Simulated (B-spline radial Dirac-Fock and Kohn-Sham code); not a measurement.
## Radiative decay of the 1s hole in Th⁺

System: the Th⁺ ion, configuration [Rn] 6d1 7s2, inside a Watson sphere of charge -1 and radius 2.4 Å (a model of the Madelung potential; inside it an electron's potential energy is raised by 6.0 eV).

Input file task.json (cfg lists n, l and occupation; rrms is the nuclear radius in fm):

```json
{"items": [{
  "Z": 90,
  "q": 1,
  "cfg": [[1, 0, 2], [2, 0, 2], [2, 1, 6], [3, 0, 2], [3, 1, 6], [3, 2, 10], [4, 0, 2], [4, 1, 6], [4, 2, 10], [4, 3, 14], [5, 0, 2], [5, 1, 6], [5, 2, 10], [6, 0, 2], [6, 1, 6], [6, 2, 1], [7, 0, 2]],
  "A": 232,
  "rrms": 5.7848,
  "watson": [-1, 2.4],
  "do": ["binding", "quiet", "decay"],
  "holes": ["K", "L1", "L2", "L3", "M1", "M2", "M3", "M4", "M5", "N1", "N2", "N3", "N4", "N5", "N6", "N7"]
}]}
```

Run with: `python xray_run.py task.json out`

The computed values come from a radial finite-basis atomic code: independent-particle rates on relativistic LDA orbitals of the hole state (multipoles up to L = 3, Coulomb Auger matrix elements, transition energies from Dirac-Fock).

```
line  multipole  energy (eV)  rate (s⁻¹)  share (%)
K-L1         M1      89164.6    1.23e+14     0.0973
K-L2         E1      89949.6    3.76e+16       29.8
K-L3         E1      93342.2    6.09e+16       48.2
K-M1         M1     104450.8    3.93e+13     0.0311
K-M2         E1     104804.5    6.88e+15       5.44
K-M3         E1     105588.6    1.35e+16       10.7
K-M4         E2     106149.3    2.33e+14      0.184
K-M5         E2     106307.9    2.69e+14      0.213
K-N2         E1     108464.8    1.71e+15       1.35
K-N3         E1     108668.6    3.46e+15       2.74
K-N4         E2     108923.4    6.72e+13     0.0532
K-N5         E2     108961.1    7.79e+13     0.0617
K-O2         E1     109406.7    3.99e+14      0.316
K-O3         E1     109452.9    8.07e+14      0.639
K-P2         E1     109618.0    7.57e+13     0.0599
K-P3         E1     109626.3    1.47e+14      0.117
```

The listed lines hold 100.0 % of the radiative rate. The radiative width is 83.2 eV in the length form and 85.1 eV in the velocity form; the two differ because the transition energies are not eigenvalue differences of the potential that gave the orbitals. Kα2/Kα1 is 0.617 and Kβ/Kα is 0.282.
